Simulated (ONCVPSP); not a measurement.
## thorium: ONCV pseudisation with PBE, scalar-relativistic reference atom.

thorium (Th), optimised norm-conserving Vanderbilt (ONCV), made with ONCVPSP 4.0.1 (PBE, scalar-relativistic). Core [Xe] 4f14 5d10, reference 6s2 6p6 6d2 7s1 (charge +1). Waves: 6s+7s: rc 2.65 bohr, ncon 5, nbas 9, qcut 4.1 1/bohr, 2 projectors; 6p: rc 2.65 bohr, ncon 3, nbas 6, qcut 5.7 1/bohr, local; 6d: rc 3.25 bohr, ncon 4, nbas 8, qcut 5.4 1/bohr, 3 projectors, debl 1.2 Ha; f scattering state at 0.02 Ha: rc 2.75 bohr, ncon 4, nbas 8, qcut 4.2 1/bohr, 2 projectors, debl 1.2 Ha. Local part: the p channel. Core correction: polynomial model core, fcfact 0.15.

In the f channel the program set the typed energies aside and used -0.360, 0.840 Ha.

All-electron outer shells of the reference configuration (PBE, scalar-relativistic, ld1.x):

```json
{"shell": "6s", "level (eV)": "-51.90", "outermost node (bohr)": "0.81", "outermost maximum (bohr)": "1.42"}
{"shell": "6p", "level (eV)": "-29.33", "outermost node (bohr)": "0.93", "outermost maximum (bohr)": "1.67"}
{"shell": "7s", "level (eV)": "-9.46", "outermost node (bohr)": "1.81", "outermost maximum (bohr)": "3.40"}
{"shell": "6d", "level (eV)": "-8.65", "outermost node (bohr)": "1.12", "outermost maximum (bohr)": "2.37"}
```

Problem. Estimate the cutoffs (Ha) at which the residual kinetic energy of the hardest occupied pseudo-wave falls to 1 and 0.1 mHa per electron.

Solution. 9.9 Ha and 15 Ha. The cutoffs count occupied waves only; projector 2 of the f channel, the hardest unoccupied one, needs 42 Ha at the loose tolerance.

Problem. What does a ghost test show?

Solution. No bound ghost flagged; no localised positive-energy state flagged.

Problem. Tests: 6s2 6p6 6d2 7s2; 6s2 6p6 6d2 7s0; 6s2 6p6 6d1 7s0; 5f1 6s2 6p6 6d1 7s2. Which has the largest error in its energy relative to the reference configuration, and how large is it?

Solution. 5f1 6s2 6p6 6d1 7s2, with +419 meV (all-electron minus pseudo) on -6.70 eV.

Cost: the ONCVPSP run behind this needed 5.3 s of wall time on one thread (processor not recorded).
